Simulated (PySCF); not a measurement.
NMR problem set

Theory: structure optimised with GFN2-xTB, shielding tensors at PBE0/pcSseg-1 (GIAO), in PySCF 2.14 (non-relativistic, one averaged value for each set of equivalent atoms, single conformer, in vacuum).

References, each an isolated molecule treated in the same way: 1H, 13C against TMS. Splittings of carbon signals by F and P are missing where no couplings were computed. Where no couplings were computed, multiplicities follow the n + 1 count of equivalent neighbours, and m marks all less simple cases (inequivalent or close neighbours, rings, F or P nearby). Shifts are as computed. Against solution values, carbons near 30 ppm lie about +3 ppm off and those near 130 ppm about +5 ppm. Of 1309 compounds with measured shifts, 239 miss one by over three times the rms of a fit or turn the order of signals round; such compounds aren't used in these exercises. OH and NH positions are gas-phase values without hydrogen bonding to other molecules.

Question: C5H7ClN2Si. 1H NMR (500 MHz, computed): δ 8.78 (m, 2H), 8.62 (m, 2H), 2.09 (s, 3H). 13C{1H} NMR (computed): δ 174.4 (CH2), 113.0 (C), 81.9 (C), 5.6 (CH3). What is it?

Answer: SMILES C=N[Si](Cl)(C#CC)N=C. Rings plus π bonds: 4 (no ring in the answer). 4 carbon signals for 5 carbons: some carbons are equivalent by symmetry or fast rotation. Carbon types of the structure: 2 × C, 2 × CH2, 1 × CH3, which accounts for all hydrogens. δC 174.4: C=N carbon. δC 113.0, 81.9: alkyne carbon. δC 5.6: propargylic methyl carbon; saturated and bonded to C and H only. δH 8.78, 8.62: hydrogen on a C=N carbon.

The data come from this structure; uniqueness wasn't tested.

Question: C5H9NSi3. 1H NMR (400 MHz, computed): δ 4.66 (m, 1H), 4.58 (m, 1H), 4.57 (m, 1H), 4.55 (m, 1H), 2.18 (s, 3H), 1.33 (m, 1H), 1.14 (m, 1H). 13C{1H} NMR (computed): δ 125.5, 119.8, 81.7, 8.1, 6.3. Give a structure.

Answer: `[SiH2]1[Si@](C#CC)(C#N)C[SiH2]1`. The formula gives 5 degrees of unsaturation (1 ring in the answer). 5 carbon signals for 5 carbons: no two carbons are equivalent. Carbon types of the structure: 3 × C, 1 × CH2, 1 × CH3, leaving 4 H on heteroatoms. δC 125.5: nitrile carbon; this is the usual window of a C≡N carbon, which has no attached hydrogen. δC 119.8, 81.7: alkyne carbon. δC 8.1: sp3 CH2 bonded to 2 Si; an electropositive neighbour leaves it electron-rich and shielded. δC 6.3: propargylic methyl carbon; aliphatic region, no heteroatom directly attached.

The data come from this structure; uniqueness wasn't tested.

Question: C2H5F3OSi. 1H NMR (600 MHz, computed): δ 4.82 (m, 1H), 1.93 (br s, 1H), 0.43 (d, 3H). 13C{1H} NMR (computed): δ 138.4, -1.9. Give a structure.

Answer: `C[Si@H](O)C(F)(F)F`. The formula gives 0 degrees of unsaturation. 2 carbon signals for 2 carbons: no two carbons are equivalent. Carbon types of the structure: 1 × C, 1 × CH3, leaving 2 H on heteroatoms. δC 138.4: CF3 carbon; 3 electronegative neighbours deshield it. δC -1.9: methyl carbon bonded to Si; an electropositive neighbour leaves it electron-rich and shielded. δH 1.93: hydrogen on an oxygen bonded to Si; labile proton, position sensitive to the medium. δH 0.43: hydrogen on a methyl carbon bonded to Si; an electropositive neighbour shields it, as in TMS itself.

The shifts were computed for this structure.

Timing: 3 timed runs behind this (PBE0/pcSseg-1 NMR shielding; inputs of 12 to 18 atoms) took 39 to 83 s of wall time each, on one thread of Arm Neoverse N1. The hosts were shared, so the times are rough.
